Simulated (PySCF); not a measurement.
C₅H₅Tl, charge -1, doublet, geometry from GFN2-xTB (such geometries of metal compounds can be far from the true shape) (a state made from the parent by changing its charge; the spin is typed, not shown lowest) (core potentials on Tl) (in this run its highest filled SCF level lies above zero, so its values depend strongly on the basis, on diffuse functions most of all). Base run: DF-BLYP/def2-SV(P) run with PySCF.

Input for PySCF:
```python
from pyscf import gto, scf, dft

mol = gto.M(
    atom='''
Tl    0.49955650    0.05432898   -0.46385406
C    -0.57076830   -1.21031528    1.33460886
C    -1.77067056   -1.01348084    0.53804571
C    -2.04537472    0.32974821    0.39952375
C    -1.04926125    1.12938587    1.09332463
C    -0.10995592    0.16341922    1.80270906
H    -0.51638746   -2.06795827    2.00917007
H    -2.39607902   -1.82261880    0.17164438
H    -2.92084912    0.74336513   -0.09297552
H    -1.35954621    2.05486012    1.58399992
H     0.00496998    0.29916092    2.89106764
''',
    basis='def2-sv(p)',
    ecp={'Tl': 'def2-sv(p)'},
    charge=-1,
    spin=1,
    verbose=4,
)

mf = dft.UKS(mol)
mf.xc = 'blyp'
mf = mf.density_fit(auxbasis='def2-universal-jkfit')
mf.kernel()
mf.analyze()
```

Each row names what was changed in the base input (with any setting that the change needs).

```json
[
 {"change": "base", "ΔE vs base (mEh)": "0.000", "SCF cycles": "16", "<S^2>": "0.753", "outcome": "converged"},
 {"change": "init_guess = huckel", "ΔE vs base (mEh)": "0.000", "SCF cycles": "17", "<S^2>": "0.753", "outcome": "converged"},
 {"change": "damp = 0.5; diis_start_cycle = 5", "ΔE vs base (mEh)": "0.000", "SCF cycles": "21", "<S^2>": "0.753", "outcome": "converged"},
 {"change": "DIIS = ADIIS", "ΔE vs base (mEh)": "-", "SCF cycles": "27", "<S^2>": "-", "outcome": "not converged"},
 {"change": "diis_space = 4", "ΔE vs base (mEh)": "0.000", "SCF cycles": "27", "<S^2>": "0.753", "outcome": "converged"},
 {"change": "diis = off; damp = 0.3 (with mf.diis_start_cycle = 200; with mf.max_cycle = 150)", "ΔE vs base (mEh)": "-", "SCF cycles": "-", "<S^2>": "-", "outcome": "cut at the time limit"},
 {"change": "diis_space = 20", "ΔE vs base (mEh)": "0.000", "SCF cycles": "16", "<S^2>": "0.753", "outcome": "converged"},
 {"change": "init_guess = sap", "ΔE vs base (mEh)": "0.000", "SCF cycles": "20", "<S^2>": "0.753", "outcome": "converged"},
 {"change": "conv_tol = 1e-7", "ΔE vs base (mEh)": "0.001", "SCF cycles": "14", "<S^2>": "0.753", "outcome": "converged"},
 {"change": "conv_tol_grad = 1e-3", "ΔE vs base (mEh)": "0.000", "SCF cycles": "16", "<S^2>": "0.753", "outcome": "converged"},
 {"change": "conv_tol_grad = 1e-7", "ΔE vs base (mEh)": "0.000", "SCF cycles": "22", "<S^2>": "0.753", "outcome": "converged"},
 {"change": "conv_tol = 1e-6", "ΔE vs base (mEh)": "0.000", "SCF cycles": "13", "<S^2>": "0.753", "outcome": "converged"},
 {"change": "level_shift = 0.1 (with mf.max_cycle = 100)", "ΔE vs base (mEh)": "0.000", "SCF cycles": "19", "<S^2>": "0.753", "outcome": "converged"}
]
```

Open shells are given as the SCF converged; they aren't shown to be the lowest states, and a large step between rows can be another state.
